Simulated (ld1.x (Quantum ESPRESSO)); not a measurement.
**Building the PAW potential for Sb (Z = 51) (PBEsol, scalar-relativistic).**

```json
{
 "Element": "Sb (Z = 51)",
 "Generator": "ld1.x (Quantum ESPRESSO) 7.5",
 "Type": "PAW",
 "Functional": "PBEsol",
 "Relativity": "scalar-relativistic",
 "Frozen core": "[Kr]",
 "Valence charge": "15",
 "Reference configuration": "4d10 5s2 5p3",
 "Partial waves": "5s (bound): rcut 0.80, rcutus 0.95 bohr; 5s channel at -0.3 Ry: rcut 0.80, rcutus 0.95 bohr; 5p (bound): rcut 2.15, rcutus 2.80 bohr; 5p channel at 3.35 Ry: rcut 2.15, rcutus 2.80 bohr; 4d (bound): rcut 1.30, rcutus 1.60 bohr; 4d channel at -2.05 Ry: rcut 1.30, rcutus 1.60 bohr",
 "Local potential": "all-electron potential smoothed inside 1.75 bohr (lloc = -1)",
 "Core correction": "a·sin(br)/r model core, default radius (ld1.x builds one for every PAW set, though the input has nlcc=.false.)",
 "Augmentation charge": "PSQ, radius 0.75 bohr"
}
```

All-electron outer shells of the reference configuration (PBEsol, scalar-relativistic, ld1.x):

| shell | level (eV) | outermost node (bohr) | outermost maximum (bohr) |
| --- | --- | --- | --- |
| 4s | -148.62 | 0.39 | 0.73 |
| 4p | -101.63 | 0.39 | 0.76 |
| 4d | -33.45 | 0.38 | 0.84 |
| 5s | -12.88 | 0.95 | 1.90 |
| 5p | -4.84 | 1.04 | 2.35 |

(1) Does this generation succeed?

Answers

(1) No. ld1.x (Quantum ESPRESSO) 7.5 stopped with "new_paw_hamiltonian: negative rho": the pseudo-density turned negative during the self-consistent test, most likely because a state had been found with a wrong node count and its wave set to zero before. Before that it printed "Warning: n=1, l=0 expected 0 nodes, found 1".

Timing: the calculation behind this lasted 0.52 s of wall time on one thread (processor not recorded).
